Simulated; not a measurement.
A structure relaxed at r2SCAN-D4/def2-SVP, charge 0, quintet:

Cartesian coordinates in Å:
```
N 4.7762 -3.6745 -0.2073
C 3.8594 -2.9554 -0.1685
C 2.7407 -2.0691 -0.1225
C 2.0876 -1.7842 -1.3313
C 2.4845 -2.3243 -2.6049
C 1.6130 -1.8215 -3.5272
C 0.6950 -0.9805 -2.8052
N 1.0025 -0.9555 -1.4682
C -0.3611 -0.2784 -3.4058
C -0.5323 -0.4213 -4.8163
N -0.6685 -0.5341 -5.9686
C -1.2614 0.5538 -2.7233
C -2.3321 1.2728 -3.3620
C -2.9793 1.9597 -2.3759
C -2.2957 1.6513 -1.1476
N -1.2414 0.8029 -1.3741
C -2.6651 2.1667 0.1043
C -3.7935 3.0405 0.1526
N -4.7113 3.7581 0.1912
C -2.0076 1.8873 1.3120
C -2.3984 2.4354 2.5840
C -1.5266 1.9329 3.5063
C -0.6147 1.0842 2.7858
N -0.9103 1.0744 1.4459
C 0.4374 0.3769 3.3874
C 0.5991 0.5077 4.8002
N 0.7350 0.6188 5.9527
C 1.3424 -0.4493 2.7037
C 2.4199 -1.1595 3.3408
C 3.0668 -1.8467 2.3548
C 2.3762 -1.5475 1.1281
N 1.3337 -0.6838 1.3518
H 3.3253 -2.9997 -2.7575
H 1.5823 -1.9939 -4.6022
H -2.5472 1.2460 -4.4294
H -3.8417 2.6199 -2.4571
H -3.2343 3.1171 2.7354
H -1.4906 2.1121 4.5801
H 2.6408 -1.1254 4.4068
H 3.9347 -2.5000 2.4347
Mn -0.1324 -0.1707 0.0320
Cl -1.5072 -1.9435 0.3641
```

Task: Give its formula, name or SMILES and point group.

Result: MnCl tetracyanoporphyrin (C₂₄H₈ClMnN₈). Point group C4v (tolerance 0.1 Å).

Task: Summarise the bond lengths by kind (pairs closer than 1.2 times the sum of covalent radii, bridged metal pairs left out).

Result: 24 × C–C 1.36 to 1.44 Å; 12 × C–N 1.17 to 1.37 Å; 4 × Mn–N 2.04 Å; 1 × Cl–Mn 2.27 Å; 8 × C–H 1.09 Å. The metal has 5 neighbours: N 2.04 Å, N 2.04 Å, N 2.04 Å, N 2.04 Å, Cl 2.27 Å.

Single mean-field runs in def2-SVP are fitted with def2-universal-jkfit.

The r2SCAN-D4/def2-SVP relaxation behind this (42 atoms in its input) took 81 s of wall time on one NVIDIA H100 GPU, with 2 threads of AMD EPYC 7R13. Launch command: `dft run in.yaml --threads 2 --pin off --events-out ev --progress --plain --max-ram 22528MiB --backend cuda --devices 0, --max-vram 18GiB`. The host and GPU were shared, so the time is rough. The program was a development build.
